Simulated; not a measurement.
Calculated with an electronic-structure code (gas phase, PBE0-D4/def2-TZVP geometries, no zero-point term in ΔE). CCSD(T)/CBS adds triple-zeta CCSD(T) − MP2 to the extrapolated MP2 energy (def2 sets, frozen cores). DFT in def2-TZVPP. B3LYP here is the variant with VWN-RPA as its local correlation; programs differ in this. def2 core potentials past Kr. For Sn outer-core shells are correlated without core-valence functions, which leaves a few kJ/mol of doubt a bond. Each species was taken in one conformer, which may not be the lowest.

Reaction (redistribution): `F[CH2][Al]1[CH2][CH]1F` + `[OH][SnH2][F]` → `[OH][Al]1[CH2][CH]1F` + `F[CH2][SnH2][F]`

Problem. Is it downhill or uphill in electronic energy at CCSD(T)/CBS, and by how much? (Best estimate.)

Solution. Computed: Downhill: ΔE = -93.5 kJ/mol.

Problem. What do these levels give: PBE-D4, r2SCAN-D4, B3LYP-D4, ωB97X-V, ωB97M-V, B3LYP, HF/def2-TZVPP, MP2/def2-TZVPP, SCS-MP2/def2-TZVPP, CCSD(T)/def2-TZVPP, SCS-MP2/def2-QZVPP, MP2/CBS(def2)? (Best estimate.)

Solution. The program gave: PBE-D4 -84.4, r2SCAN-D4 -90.5, B3LYP-D4 -92.0, ωB97X-V -90.5, ωB97M-V -91.8, B3LYP -91.0, HF/def2-TZVPP -96.1, MP2/def2-TZVPP -99.3, SCS-MP2/def2-TZVPP -97.5, CCSD(T)/def2-TZVPP -96.8, SCS-MP2/def2-QZVPP -95.4, MP2/CBS(def2) -96.1 kJ/mol.

Largest T1 diagnostic among the species: 0.014.

From PBE to PBE0 (25 % exact exchange), in def2-TZVPP and without D4, ΔE moves by −5.0 kJ/mol.

Wall-clock times of runs on species here (6 to 11 atoms): PBE-D4/def2-TZVPP single point (4 runs), 1.1 to 6 s each on 2 to 4 threads; CCSD(T)/def2-TZVPP single point (4 runs), 4.6 s to 4.9 min each on 2 to 4 threads, plus one NVIDIA H100 GPU for one of the runs. They ran on various AMD EPYC and Arm Neoverse processors. The hosts and some GPUs were shared, and the program was a development build.
